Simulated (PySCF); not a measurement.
Ions at one geometry of [LrCl2]+

PySCF 2.14.0, RKS PBE0, Lr Stuttgart RSC 1997 with ECP60, Cl def2-SVP; non-relativistic Hamiltonian with scalar-relativistic core potentials where named; density fitting; no spin-orbit coupling; singlets restricted, open shells unrestricted. The geometry is relaxed for charge +1, singlet, vacuum:

```xyz
3

Lr    0.0000    0.0000   -0.4363
Cl    1.8927    0.0000    0.9390
Cl   -1.8927    0.0000    0.9390
```

Energies count from the relaxed state; an electron taken off or put on is at rest in vacuum. Charges and spins are Mulliken's.

```json
{"state": "charge +1, singlet, vacuum", "energy (eV)": "0.00", "spin squared": "0.00", "charge on Lr1 (e)": "1.22", "spin on Lr1 (e)": "0.00", "dipole about the centre of mass (D)": "5.48"}
{"state": "charge +2, doublet, vacuum", "energy (eV)": "16.26", "spin squared": "0.76", "charge on Lr1 (e)": "1.59", "spin on Lr1 (e)": "-0.10", "dipole about the centre of mass (D)": "1.92"}
```

Problem. What does the state charge 0, doublet, vacuum give?

Solution. energy (eV) -7.12, spin squared 0.75, charge on Lr1 (e) 0.47, spin on Lr1 (e) 0.98, dipole about the centre of mass (D) 3.56.

With an electron taken off (doublet) the charges change, summed by element, by Lr +0.36 e, Cl +0.64 e. The vertical ionisation energy is 16.26 eV, against −ε(HOMO) = 14.01 eV of the relaxed state. The level lies 2.2 eV too high, as is usual for semilocal functionals and global hybrids, which keep a self-interaction error.

With an electron put on (doublet) the charges change, summed by element, by Lr -0.75 e, Cl -0.25 e. The vertical electron affinity is 7.12 eV, against −ε(LUMO) = 8.83 eV of the relaxed state.

Open shells may have lower solutions than those found.

No other spin state of this charge was computed.

Run times: 4 timed runs behind this (inputs of 3 atoms) needed 7.5 to 79 s of wall time each, on 2 threads of Intel Xeon Platinum 8259CL (Skylake/Cascade Lake). The hosts were shared with other jobs, which can slow a run.
